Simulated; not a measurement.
The gradient vanishes at this geometry of [TlF2]+ (point group D∞h).

```xyz
3

Tl     0.0000     0.0000     0.0000
F      0.0000     0.0000     1.9087
F      0.0000     0.0000    -1.9087
```
Charge +1, spin multiplicity 1.

### Question
Is this stationary point a minimum or a saddle point for PBE/def2-TZVP with def2 ECPs, restricted? Give the evidence from the Hessian.

### Answer
Minimum. Vibrational wavenumbers (cm⁻¹): 161, 161, 586, 690. Spin–orbit coupling is left out, which matters for heavy atoms.
